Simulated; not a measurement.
Reactions of `O[SiH2][AlH][SiH3]`.

Gas-phase electronic energies from the program, PBE0-D4/def2-TZVP geometries. CBS: MP2 limit from def2 TZ/QZ plus the TZ coupled-cluster correction, frozen cores. This one scheme is used for every species. DFT in def2-TZVPP. For Br, Ge, Se outer-core shells are correlated without core-valence functions, which leaves a few kJ/mol of doubt a bond. Scalar relativity is left out up to krypton. One conformer a species, not always the lowest.

| reaction | CCSD(T)/CBS(def2) (kJ/mol) |
| --- | --- |
| `O[SiH2][AlH][SiH3]` + `CSC(F)[SiH3]` → `F[CH]([SiH3])[AlH][SiH3]` + `CS[SiH2]O` | -98 |
| `O[SiH2][AlH][SiH3]` + `C[SeH]` → `C[Se][SiH2]O` + `[AlH2][SiH3]` | ? |
| `O[SiH2][AlH][SiH3]` + `[OH][GeH2][OH]` → `O[SiH2][O][GeH2][OH]` + `[AlH2][SiH3]` | ? |
| `O[SiH2][AlH][SiH3]` + `[SiH3]S` → `[SiH3][AlH][S][SiH3]` + `O[SiH3]` | -141 |
| `O[SiH2][AlH][SiH3]` + `[SiH3]C[SiH2]Br` → `[SiH3][CH2][AlH][SiH3]` + `O[SiH2][SiH2]Br` | -3 |
| `O[SiH2][AlH][SiH3]` + `OB(O)[SiH3]` → `OB([SiH3])O[SiH3]` + `O[SiH2][AlH2]` | -92 |
| `O[SiH2][AlH][SiH3]` + `O[SiH2][SiH3]` → `O[SiH2]O[SiH2][SiH3]` + `[AlH2][SiH3]` | -139 |
| `O[SiH2][AlH][SiH3]` + `B[O][GeH3]` → `O[SiH2][O][GeH3]` + `[BH2][AlH][SiH3]` | 34 |
| `O[SiH2][AlH][SiH3]` + `[SiH3]C(Cl)Cl` → `O[SiH2]C([SiH3])Cl` + `[SiH3][AlH][Cl]` | ? |
| `O[SiH2][AlH][SiH3]` + `CO[SiH](C)O` → `C[SiH](O)O[SiH2]O` + `[CH3][AlH][SiH3]` | -242 |

Q: Fill in the missing values. (Best estimate.)

A: Computed: `O[SiH2][AlH][SiH3]` + `C[SeH]` → `C[Se][SiH2]O` + `[AlH2][SiH3]`: -73.6 kJ/mol; `O[SiH2][AlH][SiH3]` + `[OH][GeH2][OH]` → `O[SiH2][O][GeH2][OH]` + `[AlH2][SiH3]`: -137.5 kJ/mol; `O[SiH2][AlH][SiH3]` + `[SiH3]C(Cl)Cl` → `O[SiH2]C([SiH3])Cl` + `[SiH3][AlH][Cl]`: -264.5 kJ/mol.

Largest T1 diagnostic: 0.014, for `OB([SiH3])O[SiH3]`.

Wall times of runs on species here (6 to 14 atoms): PBE0-D4/def2-TZVPP single point (29 runs), 0.8 to 13 s each on 2 to 4 threads, plus one NVIDIA H100 GPU for 2 of the runs; PBE0-D4/def2-TZVP vibrational analysis (17 runs), 22 s to 3 min each on 2 to 4 threads. They ran on various AMD EPYC, Arm Neoverse and Intel Xeon processors (where recorded). Some hosts and some GPUs were shared, so the times are rough. The program was a development build.
